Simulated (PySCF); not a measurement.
# Electronic structure of Rn⁺ (radon, charge +1) at the UHF level

Configuration: [Xe] 4f14 5d10 6s2 6p5, 2P determinant. All numbers are calculated (PySCF 2.14, scalar relativity through the core potential, in cc-pVDZ-PP with ECP60MDF (4s3p2d, 23 functions)).

```json
{"Total energy": "-287.137865 hartree", "One-electron energy": "-490.7454 hartree", "Hartree (Coulomb) energy": "222.8610 hartree", "Exchange energy": "-19.2534 hartree", "⟨S²⟩": "0.7540", "⟨L²⟩": "2.012", "Sum of ⟨r⟩": "33.39 bohr", "Sum of ⟨r²⟩": "59.46 bohr²", "Traceless quadrupole moment −½Σ⟨3z² − r²⟩ along its main axis": "2.65 e·bohr²", "Time after the integrals": "0.13 s of wall time on 1 thread of AMD EPYC 7R43 64-Core Processor (shared host)"}
```

```csv
shell,electrons,mean orbital energy (eV),spread (eV),"rms radius, mean of both spins (bohr)"
5s α,1,-236.22,0,0.829
5s β,1,-235.93,0,0.829
5p α,3,-160.30,0.815,0.933
5p β,3,-160.07,0.263,0.933
5d α,5,-66.430,0.939,1.15
5d β,5,-66.187,0.551,1.15
6s α,1,-38.947,0,2.00
6s β,1,-36.503,0,2.00
6p α,3,-20.693,1.573,2.52
6p β,2,-19.550,0,2.52
```

Energies and moments cover only the electrons outside the core potential. Spin-orbit coupling, absent here, splits the open shell strongly.
